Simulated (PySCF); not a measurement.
Someone meant to run PBE0/def2-SVP, IEF-PCM(water) in PySCF on CH5B, singlet, geometry from GFN2-xTB.

Input for PySCF:
```python
from pyscf import gto, scf, dft, solvent

mol = gto.Mole()
mol.atom = '''
    B    -0.44075724   -0.75569466    0.11250885
    H    -0.01483367   -1.58802239    0.81587872
    H    -1.48355428   -0.91161405   -0.39461340
    C     0.35060097    0.57673827   -0.10311864
    H     0.02676563    1.26975331    0.67704735
    H     0.14387905    1.06964199   -1.05021533
    H     1.42792363    0.47828483    0.00807024
'''
mol.basis = 'def2-svp'
mol.verbose = 4
mol.build()

mf = dft.RKS(mol)
mf.xc = 'pbe0'
mf.PCM()
mf.kernel()
```

It wrote (shortened):

```
PySCF version 2.14.0

[INPUT] verbose = 4
[INPUT] num. atoms = 7
[INPUT] num. electrons = 16
[INPUT] charge = 0
[INPUT] spin (= nelec alpha-beta = 2S) = 0
[INPUT] symmetry False subgroup None
[INPUT] Mole.unit = angstrom
[INPUT] Symbol           X                Y                Z      unit          X                Y                Z       unit  Magmom
[INPUT]  1 B     -0.440757240000  -0.755694660000   0.112508850000 AA   -0.832910471019  -1.428055941196   0.212610913090 Bohr   0.0
[INPUT]  2 H     -0.014833670000  -1.588022390000   0.815878720000 AA   -0.028031573722  -3.000927396777   1.541787331661 Bohr   0.0
[INPUT]  3 H     -1.483554280000  -0.911614050000  -0.394613400000 AA   -2.803511280126  -1.722700885806  -0.745711251083 Bohr   0.0
[INPUT]  4 C      0.350600970000   0.576738270000  -0.103118640000 AA    0.662539812307   1.089877375855  -0.194865987938 Bohr   0.0
[INPUT]  5 H      0.026765630000   1.269753310000   0.677047350000 AA    0.050579710251   2.399486001660   1.279434064863 Bohr   0.0
[INPUT]  6 H      0.143879050000   1.069641990000  -1.050215330000 AA    0.271891999563   2.021330412435  -1.984619345520 Bohr   0.0
[INPUT]  7 H      1.427923630000   0.478284830000   0.008070240000 AA    2.698384587495   0.903827338234   0.015250543360 Bohr   0.0

nuclear repulsion = 31.9354690890749
number of shells = 27
number of NR pGTOs = 83
number of NR cGTOs = 53
basis = def2-svp
ecp = {}

******** <class 'pyscf.dft.rks.RKS'> ********
method = RKS
initial guess = minao
damping factor = 0
level_shift factor = 0
DIIS = <class 'pyscf.scf.diis.CDIIS'>
diis_start_cycle = 1
diis_space = 8
diis_damp = 0
SCF conv_tol = 1e-09
SCF conv_tol_grad = None
SCF max_cycles = 50
direct_scf = True
direct_scf_tol = 1e-13
XC library pyscf.dft.libxc version 7.1.2
    S. Lehtola, C. Steigemann, M. J. T. Oliveira, and M. A. L. Marques,  SoftwareX 7, 1–5 (2018)
XC functionals = pbe0
    C. Adamo and V. Barone,  J. Chem. Phys. 110, 6158 (1999)
    M. Ernzerhof and G. E. Scuseria,  J. Chem. Phys. 110, 5029 (1999)
radial grids:
    Treutler-Ahlrichs [JCP 102, 346 (1995); DOI:10.1063/1.469408] (M4) radial grids

becke partition: Becke, JCP 88, 2547 (1988); DOI:10.1063/1.454033
pruning grids: <function nwchem_prune>
grids dens level: 3
symmetrized grids: False
atomic radii adjust function: <function treutler_atomic_radii_adjust>
small_rho_cutoff = 0
Set gradient conv threshold to 3.16228e-05
Initial guess from minao.
tot grids = 77208
init E= -65.6476030575504
  HOMO = -0.370954687114455  LUMO = -0.116238102600908  gap/eV = 6.93119
cycle= 1 E= -65.7719991667667  delta_E= -0.124  |g|= 0.271  |ddm|=  2.3
  HOMO = -0.290594532573763  LUMO = -0.0203432838889657  gap/eV = 7.35391
cycle= 2 E= -65.7721282047665  delta_E= -0.000129  |g|= 0.277  |ddm|= 0.529
  HOMO = -0.328077046080517  LUMO = -0.0406608759909064  gap/eV = 7.82099
cycle= 3 E= -65.7928687244556  delta_E= -0.0207  |g|= 0.0123  |ddm|= 0.257
  HOMO = -0.333079947050347  LUMO = -0.0440408166628301  gap/eV = 7.86516
cycle= 4 E= -65.7929145288916  delta_E= -4.58e-05  |g|= 0.00474  |ddm|= 0.0207
  HOMO = -0.332103780389604  LUMO = -0.0427922535209553  gap/eV = 7.87257
cycle= 5 E= -65.792922520353  delta_E= -7.99e-06  |g|= 0.000827  |ddm|= 0.00669
  HOMO = -0.332107579643746  LUMO = -0.0429005184527393  gap/eV = 7.86972
cycle= 6 E= -65.7929227315971  delta_E= -2.11e-07  |g|= 4.89e-05  |ddm|= 0.001
  HOMO = -0.332106192318405  LUMO = -0.0428967346684987  gap/eV = 7.86979
cycle= 7 E= -65.7929227324422  delta_E= -8.45e-10  |g|= 1.19e-05  |ddm|= 7.88e-05
  HOMO = -0.332107756070144  LUMO = -0.0428982816891956  gap/eV = 7.86979
Extra cycle  E= -65.7929227324728  delta_E= -3.06e-11  |g|= 6.88e-06  |ddm|= 1.94e-05
converged SCF energy = -65.7929227324728
```

What went wrong, and how is it mended?

mf.PCM() returns a new object, which wasn't kept. The run ends without an error, but with the wrong result: -65.79292 Eh against -65.79401 Eh for the correct input (0.68 kcal/mol). Mend: mf = mf.PCM().
```diff
 mf.xc = 'pbe0'
-mf.PCM()
+mf = mf.PCM()
+mf.with_solvent.method = 'IEF-PCM'
+mf.with_solvent.eps = 78.3553
 mf.kernel()
```
